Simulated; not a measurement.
Calculated with an electronic-structure code (gas phase, PBE0-D4/def2-TZVP geometries, no zero-point term in ΔE). CBS: MP2 limit from def2 TZ/QZ plus the TZ coupled-cluster correction, frozen cores. DFT in def2-TZVPP. def2 core potentials past Kr. For Sn outer-core shells are correlated without core-valence functions, which leaves a few kJ/mol of doubt a bond. Each species was taken in one conformer, which may not be the lowest.

Reaction (ligand exchange at the Si–O bond): `CSBO[SiH3]` + `[OH][SnH2][Cl]` → `[SiH3][O][SnH2][Cl]` + `CSBO`

`CSBO[SiH3]`:

Z-matrix (Å, degrees):
```
C
S 1 1.808
H 1 1.089 2 109.2
H 1 1.089 2 109.8 3 120.2
H 1 1.089 2 109.3 3 -119.5
B 2 1.799 1 102.8 3 -121.6
O 6 1.352 2 121.0 1 -179.9
H 6 1.199 2 119.3 1 0.1
Si 7 1.654 6 135.1 2 -0.2
H 9 1.481 7 106.7 6 178.0
H 9 1.484 7 109.9 6 -62.5
H 9 1.484 7 110.0 6 58.5
```

`[OH][SnH2][Cl]`:

Z-matrix (Å, degrees):
```
Sn
Cl 1 2.330
O 1 1.952 2 106.7
H 1 1.693 2 109.1 3 113.1
H 1 1.702 2 106.1 3 -118.2
H 3 0.960 1 113.6 2 -53.4
```

`[SiH3][O][SnH2][Cl]`:

```xyz
9

Si   -1.128   -0.426    1.104
O     0.412   -0.417    0.551
Sn    1.365    0.337   -0.966
Cl   -0.277    1.036   -2.454
H    -2.019   -1.211    0.208
H    -1.121   -1.051    2.452
H    -1.671    0.956    1.212
H     2.234   -0.930   -1.681
H     2.205    1.707   -0.424
```

`CSBO`:

Cartesian coordinates in Å:
```
C 1.388 0.016 0.875
S -0.368 0.419 1.050
B -1.016 0.012 -0.571
O -2.340 0.200 -0.790
H 1.590 -0.353 -0.129
H 1.982 0.909 1.060
H 1.655 -0.749 1.603
H -0.281 -0.414 -1.421
H -2.610 -0.040 -1.678
```

Task: Is it downhill or uphill in electronic energy at CCSD(T)/CBS, and by how much? (Estimate.)

Result: The calculation gave: Downhill: ΔE = -15.1 kJ/mol.

Task: What do these levels give: BLYP-D4, r2SCAN-D4, BLYP, CCSD(T)/def2-SVP, HF/def2-TZVPP, CCSD/def2-TZVPP? (Best estimate.)

Result: The calculation gave: BLYP-D4 -10.1, r2SCAN-D4 -12.8, BLYP -10.5, CCSD(T)/def2-SVP -25.4, HF/def2-TZVPP -18.2, CCSD/def2-TZVPP -16.5 kJ/mol.

Largest T1 diagnostic among the species: 0.013.

From BLYP to BHLYP (50 % exact exchange), in def2-TZVPP and without D4, ΔE moves by −4.7 kJ/mol. Leaving LDA and LC-ωPBE aside and taking each functional with its dispersion term where it has one, the values, not all of them listed here, spread over 6.7 kJ/mol, from BHLYP-D4 to revPBE-D4.

Wall times of runs on species here (6 to 12 atoms): revPBE-D4/def2-TZVPP single point (4 runs), 1.1 to 2.3 s each; PBE-D4/def2-TZVPP single point (4 runs), 1.3 to 2.8 s each; LC-wPBE/def2-TZVPP single point (3 runs), 1.6 to 2.9 s each; CCSD(T)/def2-SVP single point (4 runs), 2.2 to 5 s each; PBE0-D4/def2-TZVP relaxation (4 runs), 15 to 72 s each; PBE0-D4/def2-TZVP vibrational analysis (4 runs), 67 s to 2.8 min each. They ran on 2 to 4 threads of various Arm Neoverse and Intel Xeon processors (where recorded). Some hosts were shared, and the program was a development build.
